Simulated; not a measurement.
`C[S][Al]([CH3])[Cl]` + `O=C/C=C\O` → `[CH3][Al-]1([Cl])[O]C=CC=[O+]1` + CH₃SH  (ligand exchange at the Al–S bond)

Computed with an electronic-structure code on PBE0-D4/def2-TZVP structures; ΔE is electronic, products minus reactants. CCSD(T)/CBS adds triple-zeta CCSD(T) − MP2 to the extrapolated MP2 energy (def2 sets, frozen cores). This one scheme is used for every species. Each species was taken in one conformer, which may not be the lowest.

`C[S][Al]([CH3])[Cl]`:

```xyz
11

C     1.437   -0.946   -1.814
S    -0.276   -0.482   -1.408
Al   -0.183    0.267    0.622
C    -1.763    0.902    1.540
Cl    1.692    0.285    1.584
H     1.765   -0.348   -2.664
H     2.109   -0.780   -0.974
H     1.451   -2.000   -2.087
H    -1.642    1.947    1.839
H    -1.938    0.325    2.452
H    -2.652    0.827    0.910
```

`O=C/C=C\O`:

```xyz
9

O     1.243   -1.173   -0.420
C     1.167   -0.225    0.368
C     0.000    0.585    0.508
C    -1.086    0.302   -0.262
O    -1.121   -0.675   -1.127
H     2.040    0.015    0.998
H    -0.023    1.406    1.210
H    -2.007    0.878   -0.205
H    -0.213   -1.112   -1.070
```

`[CH3][Al-]1([Cl])[O]C=CC=[O+]1`:

```xyz
14

C     0.747    1.367   -2.024
Al    0.461    0.971   -0.153
Cl    1.037    2.375    1.331
O    -1.273    0.503    0.223
C    -1.628   -0.517    0.884
C    -0.788   -1.536    1.315
C     0.565   -1.542    1.002
O     1.177   -0.641    0.354
H     1.808    1.531   -2.236
H     0.402    0.557   -2.673
H     0.217    2.277   -2.321
H    -2.697   -0.588    1.109
H    -1.204   -2.363    1.873
H     1.174   -2.395    1.317
```

CH₃SH:

Z-matrix (Å, degrees):
```
C
S 1 1.806
H 1 1.089 2 111.5
H 1 1.089 2 111.5 3 -123.8
H 1 1.090 2 106.2 3 118.1
H 2 1.342 1 97.1 3 61.9
```

```json
{"species": "`C[S][Al]([CH3])[Cl]`", "CCSD(T)/def2-TZVPP energy (Eh)": "-1179.26247"}
{"species": "`O=C/C=C\\O`", "CCSD(T)/def2-TZVPP energy (Eh)": "-266.74989"}
{"species": "`[CH3][Al-]1([Cl])[O]C=CC=[O+]1`", "CCSD(T)/def2-TZVPP energy (Eh)": "-1007.90563"}
{"species": "CH₃SH", "CCSD(T)/def2-TZVPP energy (Eh)": "-438.16519"}
```

Q: Work out ΔE.

A: ΔE = (-1007.90563) + (-438.16519) − (-1179.26247) − (-266.74989) = -0.05846 Eh = -153.5 kJ/mol. CCSD(T)/CBS gives -151.3 kJ/mol.

Largest T1 diagnostic among the species: 0.018.

In def2-TZVPP, CCSD(T) changes the Hartree–Fock value by +31.9 kJ/mol (the triples alone add +6.3 kJ/mol) and MP2 changes it by +36.8 kJ/mol. At CCSD(T), def2-SVP lies −7.2 kJ/mol from the extrapolated value and def2-TZVPP −2.2 kJ/mol.

Wall times of runs on species here (6 to 14 atoms): PBE0-D4/def2-TZVPP single point (4 runs), 0.35 to 3.7 s each on 2 to 4 threads, plus one NVIDIA H100 GPU for one of the runs; CCSD(T)/def2-SVP single point (4 runs), 0.2 to 4 s each on 2 to 4 threads, plus one NVIDIA H100 GPU for one of the runs; PBE0-D4/def2-TZVP relaxation (4 runs), 2.7 to 31 s each on 2 to 4 threads, plus one NVIDIA H100 GPU for one of the runs; CCSD(T)/def2-TZVPP single point (4 runs), 1.4 to 82 s each on 2 to 4 threads, plus one NVIDIA H100 GPU for one of the runs; PBE0-D4/def2-TZVP vibrational analysis (4 runs), 7.5 s to 2 min each on 2 to 4 threads, plus one NVIDIA H100 GPU for one of the runs. They ran on AMD EPYC 7R13 or Intel Xeon 6975P-C (where recorded). Some hosts and some GPUs were shared with other jobs. The program was a development build.
